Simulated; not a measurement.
**Ligand exchange: C3H8AlCl + BH2(SH) → C3H9AlS + BH2Cl**

Species: C3H8AlCl `C[CH](C)[AlH][Cl]`, singlet; BH2(SH), singlet; C3H9AlS `C[CH](C)[AlH][SH]`, singlet; BH2Cl `BCl`, singlet. The partners trade Cl for SH: Al–Cl and B–SH bonds give way to Al–SH and B–Cl.

Shapes, held fixed at every level: PBE0-D4/def2-TZVP. Flexible molecules stand in one conformer, not always the lowest. Programs: an electronic-structure code. Electronic energies: no zero-point or thermal term.

| level | kind | ΔE (kJ/mol) | less CCSD(T)/CBS estimate | core time (sum over the molecules) |
| --- | --- | --- | --- | --- |
| HF/def2-TZVPP | Hartree–Fock | +54.9 | +2.6 | – |
| B3LYP-D4/def2-TZVPP | global hybrid | +54.0 | +1.7 | 57 s |
| r2SCAN0-D4/def2-TZVPP | global hybrid | +54.6 | +2.3 | 61 s |
| wB97X-V/def2-TZVPP | range-separated hybrid | +53.3 | +1.0 | 91 s |
| CCSD/def2-SVP | coupled cluster or CI | +54.9 | +2.6 | – |
| CCSD(T)/def2-TZVPP | coupled cluster or CI | +51.3 | -1.0 | 74 min |
| CCSD(T)/CBS estimate | coupled cluster or CI | +52.3 | 0.0 | 79 min |

The highest level, CCSD(T)/CBS estimate, gives ΔE = +52.3 kJ/mol; the levels span +51.3 to +54.9. The column of differences is taken from that level and isn't an error. No measured value is set beside it here. The CBS estimate extrapolates MP2 from def2-TZVPP and def2-QZVPP and adds CCSD(T) − MP2 in the triple-zeta set, cores frozen. Core time is wall time times threads, on shared x86 and Arm servers, and rough.

Time and hardware: 23 of the runs behind this (inputs of 4 to 14 atoms) took 0.25 s to 15 min of wall time each (median 5.5 s), on 2 to 4 threads of AMD EPYC 7R13 or Arm Neoverse V1 (where recorded). Of these: CCSD(T)/def2-SVP single point (4 runs), 0.25 to 8.5 s each; CCSD(T)/def2-TZVPP single point (4 runs), 1.1 s to 15 min each. This isn't a like-for-like benchmark. Some hosts were shared with other jobs. The program was a development build.
